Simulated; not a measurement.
`[GaH2][B]1B[SiH2]1` + NH₃ → `NB1B[SiH2]1` + `[GaH3]` at 700 K and 1 bar (cleavage of the B–Ga bond).

Isolated molecules relaxed with PBE0-D4/def2-TZVP; ΔE leaves out vibrations. CBS: MP2 limit from def2 TZ/QZ plus the TZ coupled-cluster correction, frozen cores. This one scheme is used for every species. For Ga outer-core shells are correlated without core-valence functions, which leaves a few kJ/mol of doubt a bond. Scalar relativity is left out up to krypton. One conformer a species, not always the lowest.

```
             species  CCSD(T)/CBS energy (Eh)  H − E (kJ/mol)  S (J/(mol·K))
`[GaH2][B]1B[SiH2]1`              -2265.51334           196.9          472.6
                 NH₃                -56.50880           116.9          226.5
       `NB1B[SiH2]1`               -396.33626           223.0          425.3
            `[GaH3]`              -1925.70545            80.8          262.3
```

H − E and S are ideal-gas, rigid-rotor, harmonic terms from PBE0-D4/def2-TZVP, for one conformer and one mirror image of each species. 1 Eh = 2625.50 kJ/mol, R = 8.31446 J/(mol·K).

Question: By hand: ΔE, ΔH, ΔS and ΔG.

Answer: ΔE = (-396.33626) + (-1925.70545) − (-2265.51334) − (-56.50880) = -0.01957 Eh = -51.4 kJ/mol. Δ(H − E) = 223.0 + 80.8 − 196.9 − 116.9 = -10.0, so ΔH = -61.4 kJ/mol. ΔS = 425.3 + 262.3 − 472.6 − 226.5 = -11.5 J/(mol·K). ΔG = -61.4 − 700 × (-11.5)/1000 = -53.3 kJ/mol.

Question: By hand: the equilibrium constant, and the temperature at which ΔG would vanish if ΔH and ΔS stayed fixed.

Answer: log₁₀ K = −ΔG/(RT ln 10) = 4.0. ΔG = 0 at ΔH/ΔS = 5339 K, far beyond where these terms or the molecules hold.

The number of gas molecules stays the same, so ΔS is small and ΔH decides. A doubt of 5 kJ/mol in ΔE shifts log₁₀ K by 0.4 here. Other conformers and mirror images would add mixing entropy, several J/(mol·K) or more a flexible species. These are equilibria of isolated gas molecules and say nothing of rates. Largest T1 diagnostic: 0.015 (customary marks: 0.02 for closed shells, 0.045 for open ones).

Wall-clock times of runs on species here (4 to 9 atoms): PBE0-D4/def2-TZVP relaxation (4 runs), 2.3 s to 1.9 min each; PBE0-D4/def2-TZVP vibrational analysis (4 runs), 7.5 s to 3.6 min each. They ran on 2 threads of various AMD EPYC and Arm Neoverse processors (where recorded). Some hosts were shared, so the times are rough. The program was a development build.
